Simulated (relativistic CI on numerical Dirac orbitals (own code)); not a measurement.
**Level scheme of Cm71+**

Method of calculation: Dirac-Coulomb-Breit CI, KLI orbitals optimised for each configuration, model QED (radiative potential, 1s self-energy scaled to tabulated hydrogen-like ionisation energies), unscaled Slater integrals (own radial code, finite nucleus).

Configuration list (outside the closed core [Ne]): 3s²3p⁶3d⁷, 3s²3p⁵3d⁸, 3s²3p⁴3d⁹, 3s3p⁶3d⁸, 3p⁶3d⁹, 3s3p⁵3d⁹, 3s²3p⁶3d⁶4s, 3s²3p⁶3d⁶4p, 3s²3p⁴3d⁸4s, 3s²3p⁶3d⁶4d, 3s²3p⁵3d⁷4s, 3s²3p⁴3d⁸4p, 3s²3p⁶3d⁶4f, 3s²3p⁴3d⁸4d, 3s²3p⁵3d⁷4p, 3s3p⁵3d⁸4s, 3s²3p⁶3d⁵4s², 3s²3p⁵3d⁷4d, 3s3p⁵3d⁸4p, 3s²3p⁶3d⁵4s4p, 3s²3p⁵3d⁷4f, 3s3p⁶3d⁷4s, 3s3p⁵3d⁸4d, 3s²3p⁶3d⁶5s, 3s²3p⁶3d⁵4s4d, 3s²3p⁵3d⁶4s², 3p⁶3d⁸4s, 3s²3p⁶3d⁶5p, 3s3p⁶3d⁷4p, 3s²3p⁶3d⁶5d, 3p⁶3d⁸4p, 3s²3p⁶3d⁶5f, 3s3p⁶3d⁶4s², 3s²3p⁵3d⁷5s. Levels of other configurations are missing.

The lowest level is 3s²3p⁶3d⁷ ⁴F9/2, with 52 % of that term; Hund's rules for 3s²3p⁶3d⁷ give ⁴F with J = 9/2, in agreement.

| No. | Configuration | Term | J | E (10³ cm⁻¹) | % | Landé g |
| --- | --- | --- | --- | --- | --- | --- |
| 1 | 3s²3p⁶3d⁷ | ⁴F | 9/2 | 0.0 | 52 | 1.192 |
| 2 | 3s²3p⁶3d⁷ | ²P | 3/2 | 154.8 | 49 | 1.190 |
| 3 | 3s²3p⁶3d⁷ | ²D | 5/2 | 248.3 | 53 | 1.192 |
| 4 | 3s²3p⁶3d⁷ | ⁴F | 7/2 | 1883.6 | 81 | 1.153 |
| 5 | 3s²3p⁶3d⁷ | ⁴F | 9/2 | 1945.9 | 41 | 1.105 |
| 6 | 3s²3p⁶3d⁷ | ⁴P | 3/2 | 2004.1 | 38 | 1.037 |
| 7 | 3s²3p⁶3d⁷ | ⁴P | 5/2 | 2031.6 | 53 | 1.353 |
| 8 | 3s²3p⁶3d⁷ | ²H | 11/2 | 2035.7 | 100 | 1.070 |
| 9 | 3s²3p⁶3d⁷ | ²P | 1/2 | 2038.3 | 52 | 1.613 |
| 10 | 3s²3p⁶3d⁷ | ²F | 7/2 | 2135.7 | 63 | 1.038 |
| 11 | 3s²3p⁶3d⁷ | ²F | 5/2 | 2177.5 | 57 | 1.019 |
| 12 | 3s²3p⁶3d⁷ | ²D | 3/2 | 2401.2 | 89 | 0.807 |
| 13 | 3s²3p⁶3d⁷ | ⁴F | 5/2 | 3841.0 | 70 | 1.067 |
| 14 | 3s²3p⁶3d⁷ | ⁴P | 3/2 | 3896.1 | 37 | 1.123 |
| 15 | 3s²3p⁶3d⁷ | ²H | 9/2 | 3929.8 | 55 | 0.993 |
| 16 | 3s²3p⁶3d⁷ | ⁴P | 1/2 | 3957.7 | 52 | 1.685 |
| 17 | 3s²3p⁶3d⁷ | ²G | 7/2 | 3959.8 | 48 | 1.015 |
| 18 | 3s²3p⁶3d⁷ | ²D | 5/2 | 4258.9 | 63 | 1.152 |
| 19 | 3p⁵3d⁸(3F) | ⁴G° | 11/2 | 5829.7 | 86 | 1.226 |
| 20 | 3s²3p⁶3d⁷ | ²D | 3/2 | 5874.8 | 49 | 0.801 |
| 21 | 3p⁵3d⁸(1D) | ²D° | 5/2 | 5965.9 | 55 | 1.190 |
| 22 | 3p⁵3d⁸(1D) | ²F° | 7/2 | 5982.0 | 53 | 1.219 |
| 23 | 3p⁵3d⁸(3F) | ⁴F° | 9/2 | 6041.2 | 56 | 1.205 |
| 24 | 3p⁵3d⁸(1D) | ²P° | 1/2 | 6187.8 | 56 | 1.131 |
| 25 | 3p⁵3d⁸(3F) | ²F° | 7/2 | 6343.4 | 43 | 1.220 |
| 26 | 3p⁵3d⁸(1S) | ²P° | 3/2 | 6360.7 | 60 | 1.257 |
| 27 | 3p⁵3d⁸(3F) | ²D° | 5/2 | 6374.7 | 57 | 1.160 |
| 28 | 3p⁵3d⁸(1S) | ²P° | 3/2 | 6481.3 | 45 | 1.258 |
| 29 | 3p⁵3d⁸(3F) | ⁴G° | 9/2 | 7797.9 | 64 | 1.147 |
| 30 | 3p⁵3d⁸(3F) | ⁴F° | 7/2 | 7861.4 | 33 | 1.209 |

Energies count from the lowest computed level; ° marks odd parity. Percentages are summed over parent terms; the parents shown are those of the largest component, closed shells are left out there.

The mean weight of the leading LS term, summed over parents, in these 30 levels is 57 %, and that of the leading jj configuration (from the same eigenvectors) 100 %, so jj coupling describes them better and the LS labels are nominal.

At this charge energies of transitions that change n are usually good to better than 1 %, and those within a shell (Δn = 0) to a few per cent.

LS names give the leading component of a level, which can be under half, so a name can repeat, a term be missing and a line seem to break the LS rules.

Cost: the calculation behind this needed 19 s of wall time on one thread (processor not recorded).
